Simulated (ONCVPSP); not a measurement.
# Cutoff test, Pa (Z = 91), ONCV

Pa, optimised norm-conserving Vanderbilt (ONCV), made with ONCVPSP 4.0.1 (PBEsol, fully relativistic). Core [Xe] 4f14, reference 5d10 5f2 6s2 6p6 6d1 (charge +2). Waves: 6s: rc 2.50 bohr, ncon 5, nbas 9, qcut 4.2 1/bohr, 2 projectors, debl 3.5 Ha; 6p: rc 2.00 bohr, ncon 4, nbas 9, qcut 3.5 1/bohr, 2 projectors, debl 2 Ha; 5d+6d: rc 1.40 bohr, ncon 4, nbas 9, qcut 11.7 1/bohr, 2 projectors; 5f: rc 1.95 bohr, ncon 4, nbas 9, qcut 7.8 1/bohr, 1 projector. Local part: polynomial inside 1.35 bohr (lpopt 5, dvloc0 0 Ha). Core correction: Teter function, fcfact 6, rcfact 1.4.

Open shells are filled in proportion to 2j + 1.

In the s channel the program set the typed energies aside and used -2.143, 0.050 Ha.

Task: For each optimised wave give the share of its norm inside rc, the residual kinetic energy above qcut (Ha) and the cutoffs (Ha) for errors of 10, 1, 0.1 and 0.01 mHa per electron.

Result:

| wave | norm inside rc | residual KE | 10 mHa | 1 mHa | 0.1 mHa | 0.01 mHa |
| --- | --- | --- | --- | --- | --- | --- |
| 6s | 0.966 | 3.9e-04 | 5.7 | 7.9 | 25.2 | 36.9 |
| s projector 2 | 0.110 | 5.3e-04 | 5.4 | 8.2 | 18.5 | 41.9 |
| 6p j=3/2 | 0.595 | 8.7e-03 | 5.5 | 43.1 | 67.7 | 86.7 |
| p projector 2 j=3/2 | 0.070 | 8.1e-03 | 4.9 | 14.7 | 38.5 | 66.5 |
| 6p j=1/2 | 0.742 | 4.2e-03 | 4.1 | 37.3 | 67.1 | 86.0 |
| p projector 2 j=1/2 | 0.070 | 4.0e-03 | 4.4 | 11.7 | 41.7 | 75.9 |
| 5d j=5/2 | 0.922 | 2.2e-08 | 34.6 | 42.8 | 50.0 | 55.9 |
| 6d j=5/2 | 0.047 | 1.3e-08 | 27.5 | 36.5 | 44.0 | 50.5 |
| 5d j=3/2 | 0.936 | 5.6e-08 | 36.8 | 45.1 | 52.1 | 57.9 |
| 6d j=3/2 | 0.053 | 1.2e-08 | 29.6 | 38.8 | 46.6 | 53.4 |
| 5f j=7/2 | 0.759 | 5.7e-05 | 22.5 | 26.4 | 30.2 | 80.2 |
| 5f j=5/2 | 0.778 | 6.4e-05 | 22.7 | 26.5 | 30.4 | 82.4 |

The occupied waves need 45 Ha and 68 Ha for 1 and 0.1 mHa. Note: ghosts flagged at negative energy: s at -90.9 eV; GHOST(+) flagged for p3/2 at 26.9 eV, p1/2 at 60.2 eV. A true bound ghost makes a file unfit for plane-wave use.

The ONCVPSP run behind this took 11 s of wall time on one thread (processor not recorded).
